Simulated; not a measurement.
Problem. Species: Cm XXXII. Configuration: [Kr] 4d10 4f14 5s2 5p3. All-electron calculation, scalar-relativistic Kohn-Sham, LB94 model potential, spin-polarised, spherical densities, finite nucleus; open shells are filled with parallel spins first (spin-orbit coupling, left out, can overturn this in heavy ions); Fermi nuclear charge, rms radius 5.8153 fm. Program: a radial shooting solver on a logarithmic mesh with Libxc functionals. Some entries of the table are withheld. Estimate them.

| orbital | occ. | eigenvalue (eV) | <r> (bohr) |
|---|---|---|---|
| 1s up | 1 | -130028.1 | 0.01279 |
| 1s down | 1 | -130028.0 | 0.01279 |
| 2s up | 1 | -25495.37 | 0.05361 |
| 2s down | 1 | -25494.63 | 0.05361 |
| 2p up | 3 | -21038.34 | 0.05054 |
| 2p down | 3 | -21037.35 | 0.05054 |
| 3s up | 1 | -7206.296 | 0.1383 |
| 3s down | 1 | -7205.497 | 0.1383 |
| 3p up | 3 | -5980.459 | 0.1434 |
| 3p down | 3 | -5979.700 | 0.1434 |
| 3d up | 5 | -4985.402 | 0.1306 |
| 3d down | 5 | -4984.784 | 0.1306 |
| 4s up | 1 | -2526.798 | 0.2969 |
| 4s down | 1 | -2526.055 | 0.2971 |
| 4p up | 3 | -2124.415 | 0.3205 |
| 4p down | 3 | -2124.098 | 0.3208 |
| 4d down | 5 | -1743.893 | 0.3300 |
| 4d up | 5 | -1743.883 | 0.3296 |
| 4f up | 7 | -1352.281 | 0.3172 |
| 4f down | 7 | -1352.269 | 0.3176 |
| 5s down | 1 | -1192.725 | (1) |
| 5s up | 1 | -1192.030 | (2) |
| 5p up | 3 | -1045.295 | (3) |
| 5p down | 0 | -1044.738 | (4) |

Solution. 
(1) 5s down <r> (bohr): 0.5699
(2) 5s up <r> (bohr): 0.5717
(3) 5p up <r> (bohr): 0.6225
(4) 5p down <r> (bohr): 0.6200

The run behind this took 0.23 s of wall time on one thread (processor not recorded).
